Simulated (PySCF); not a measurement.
PySCF input (TPSSh/def2-TZVPD):

```python
from pyscf import gto, scf, dft

mol = gto.M(
    atom='''
    B    -0.00000000   -0.00000000   -0.20551333
    H     0.00000000    0.00000000    1.02756663
    ''',
    basis='def2-tzvpd',
    charge=0,
    spin=0,
    verbose=4,
)

mf = dft.RKS(mol, xc='tpssh').density_fit(auxbasis='def2-universal-jkfit')
mf.grids.level = 3
mf.conv_tol = 1e-9
mf.max_cycle = 100
mf.max_memory = 1500
mf.kernel()
if not mf.converged:
    mf = mf.newton()
    mf.kernel(mf.make_rdm1())
mf.analyze()
```

End of the output:

```
Extra cycle  E= -25.2992930216538  delta_E= -2.14e-11  |g|= 2.1e-06  |ddm|= 1.42e-05
converged SCF energy = -25.2992930216538
**** SCF Summaries ****
Total Energy =                         -25.299293021653838
Nuclear Repulsion Energy =               2.145753836271900
One-electron Energy =                  -37.242025867150275
Two-electron Energy =                    9.796979009224536
Two-electron Coulomb Energy =           14.101042529968097
DFT Exchange-Correlation Energy =       -4.304063520743562
HOMO-LUMO gap [eV] =                     3.402343051334326
**** MO energy ****
MO #1   energy= -6.78535842193535  occ= 2
MO #2   energy= -0.472369725543567 occ= 2
MO #3   energy= -0.225551183923081 occ= 2
MO #4   energy= -0.1005173819391   occ= 0
MO #5   energy= -0.100517381939096 occ= 0
MO #6   energy= 0.0138818044930389 occ= 0
MO #7   energy= 0.0835704167486337 occ= 0
MO #8   energy= 0.111789210211131  occ= 0
MO #9   energy= 0.121075672062014  occ= 0
MO #10  energy= 0.121075672062022  occ= 0
MO #11  energy= 0.128209286183394  occ= 0
MO #12  energy= 0.128209340857463  occ= 0
MO #13  energy= 0.148803632669824  occ= 0
MO #14  energy= 0.148803632669837  occ= 0
MO #15  energy= 0.200387233372995  occ= 0
MO #16  energy= 0.247203824861893  occ= 0
MO #17  energy= 0.287070744686854  occ= 0
MO #18  energy= 0.287070744686859  occ= 0
MO #19  energy= 0.350737146905574  occ= 0
MO #20  energy= 0.487073563852313  occ= 0
MO #21  energy= 0.517499827311674  occ= 0
MO #22  energy= 0.51750002603837   occ= 0
MO #23  energy= 0.534007073049871  occ= 0
MO #24  energy= 0.534007073049872  occ= 0
MO #25  energy= 0.748444175623739  occ= 0
MO #26  energy= 0.906215496363543  occ= 0
MO #27  energy= 0.906215496363551  occ= 0
MO #28  energy= 0.906882783393186  occ= 0
MO #29  energy= 1.11942997081617   occ= 0
MO #30  energy= 1.55354838955667   occ= 0
MO #31  energy= 1.55354838955669   occ= 0
MO #32  energy= 1.70476202386384   occ= 0
MO #33  energy= 1.70476202386385   occ= 0
MO #34  energy= 1.70971309291775   occ= 0
MO #35  energy= 1.70971529893444   occ= 0
MO #36  energy= 1.78063200372007   occ= 0
MO #37  energy= 1.89136592401684   occ= 0
MO #38  energy= 1.89136879779134   occ= 0
MO #39  energy= 1.93348460341501   occ= 0
MO #40  energy= 1.93348460341503   occ= 0
MO #41  energy= 2.04551926111825   occ= 0
MO #42  energy= 2.36567593027562   occ= 0
MO #43  energy= 2.36567593027562   occ= 0
MO #44  energy= 2.98349264867319   occ= 0
MO #45  energy= 3.19321490371514   occ= 0
MO #46  energy= 13.6265773125838   occ= 0
 ** Mulliken pop on meta-lowdin orthogonal AOs  **
 ** Mulliken pop  **
pop of  0 B 1s            1.99992
pop of  0 B 2s            1.74146
pop of  0 B 3s            0.01526
pop of  0 B 4s            0.00036
pop of  0 B 5s            0.00008
pop of  0 B 6s            0.00008
pop of  0 B 2px           0.00000
pop of  0 B 2py           0.00000
pop of  0 B 2pz           1.21905
pop of  0 B 3px           0.00000
pop of  0 B 3py           0.00000
pop of  0 B 3pz           0.00616
pop of  0 B 4px           0.00000
pop of  0 B 4py           0.00000
pop of  0 B 4pz           0.00106
pop of  0 B 3dxy          0.00000
pop of  0 B 3dyz          0.00000
pop of  0 B 3dz^2         0.00808
pop of  0 B 3dxz          0.00000
pop of  0 B 3dx2-y2       0.00000
pop of  0 B 4dxy          0.00000
pop of  0 B 4dyz          0.00000
pop of  0 B 4dz^2         0.00026
pop of  0 B 4dxz          0.00000
pop of  0 B 4dx2-y2       0.00000
pop of  0 B 5dxy          0.00000
pop of  0 B 5dyz          0.00000
pop of  0 B 5dz^2         0.00062
pop of  0 B 5dxz          0.00000
pop of  0 B 5dx2-y2       0.00000
pop of  0 B 4f-3          0.00000
pop of  0 B 4f-2          0.00000
pop of  0 B 4f-1          0.00000
pop of  0 B 4f+0          0.00036
pop of  0 B 4f+1          0.00000
pop of  0 B 4f+2          0.00000
pop of  0 B 4f+3          0.00000
pop of  1 H 1s            0.99459
pop of  1 H 2s            0.00800
pop of  1 H 3s            0.00104
pop of  1 H 2px           0.00000
pop of  1 H 2py           0.00000
pop of  1 H 2pz           0.00192
pop of  1 H 3px           0.00000
pop of  1 H 3py           0.00000
pop of  1 H 3pz           0.00170
 ** Mulliken atomic charges  **
charge of    0B =      0.00726
charge of    1H =     -0.00726
Dipole moment(X, Y, Z, Debye):  0.00000, -0.00000,  1.59896
```
